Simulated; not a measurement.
# Strength of the O–H bond: SiH(OH)3 → SiH(OH)2O + H

Species: SiH(OH)3, singlet; SiH(OH)2O, doublet; H atom, doublet. 

Shapes, held fixed at every level: PBE0-D4/def2-TZVP. Flexible molecules stand in one conformer, not always the lowest. Programs: an electronic-structure code. The zero-point and thermal change to 298 K, harmonic and unscaled (PBE0-D4/def2-TZVP), is -27.1 kJ/mol.

(1) Estimate ΔH(298 K) of this reaction.

Answers

(1) The highest level, CCSD(T)/CBS estimate, gives ΔH(298 K) = +517.0 kJ/mol; the levels span +359.3 to +517.0. The column of differences is taken from that level and isn't an error. Hartree–Fock misses the correlation of the pair that is broken and comes out low. No measured value is set beside it here. Open shells run unrestricted unless RO is named. The CBS estimate extrapolates MP2 from def2-TZVPP and def2-QZVPP and adds CCSD(T) − MP2 in the triple-zeta set, cores frozen. Core time is wall time times threads, on shared x86 and Arm servers, and rough.

```json
{"level": "HF/def2-SVP", "kind": "Hartree–Fock", "ΔH(298 K) (kJ/mol)": "+359.3", "less CCSD(T)/CBS estimate": "-157.7", "core time (sum over the molecules)": "–"}
{"level": "B3LYP-D4/def2-TZVPP", "kind": "global hybrid", "ΔH(298 K) (kJ/mol)": "+492.3", "less CCSD(T)/CBS estimate": "-24.7", "core time (sum over the molecules)": "38 s"}
{"level": "r2SCAN0-D4/def2-TZVPP", "kind": "global hybrid", "ΔH(298 K) (kJ/mol)": "+484.6", "less CCSD(T)/CBS estimate": "-32.4", "core time (sum over the molecules)": "62 s"}
{"level": "wB97M-V/def2-TZVPP", "kind": "range-separated hybrid", "ΔH(298 K) (kJ/mol)": "+502.8", "less CCSD(T)/CBS estimate": "-14.2", "core time (sum over the molecules)": "1.9 min"}
{"level": "B2PLYP/def2-TZVPP", "kind": "double hybrid", "ΔH(298 K) (kJ/mol)": "+499.7", "less CCSD(T)/CBS estimate": "-17.3", "core time (sum over the molecules)": "51 s"}
{"level": "MP2/def2-SVP", "kind": "perturbation theory", "ΔH(298 K) (kJ/mol)": "+496.3", "less CCSD(T)/CBS estimate": "-20.7", "core time (sum over the molecules)": "–"}
{"level": "CCSD(T)/CBS estimate", "kind": "coupled cluster or CI", "ΔH(298 K) (kJ/mol)": "+517.0", "less CCSD(T)/CBS estimate": "0.0", "core time (sum over the molecules)": "16 min"}
```

Timing: 18 of the runs behind this (inputs of 7 to 11 atoms) needed 2.5 s to 1.9 min of wall time each (median 6.8 s), on 2 to 4 threads of Intel Xeon Platinum 8488C (where recorded). For example: B3LYP-D4/def2-TZVPP single point (3 runs, 7 to 11 atoms), 3.7 to 16 s each on 2 to 4 threads; r2SCAN0-D4/def2-TZVPP single point (3 runs, 7 to 11 atoms), 3.5 to 28 s each on 2 to 4 threads; wB97M-V/def2-TZVPP single point (3 runs, 7 to 11 atoms), 7 to 49 s each on 2 to 4 threads; PBE0-D4/def2-TZVP vibrational analysis (2 runs, 7 to 8 atoms), 90 s to 1.9 min each on 2 threads. This isn't a like-for-like benchmark. Some hosts were shared with other jobs. The program was a development build.
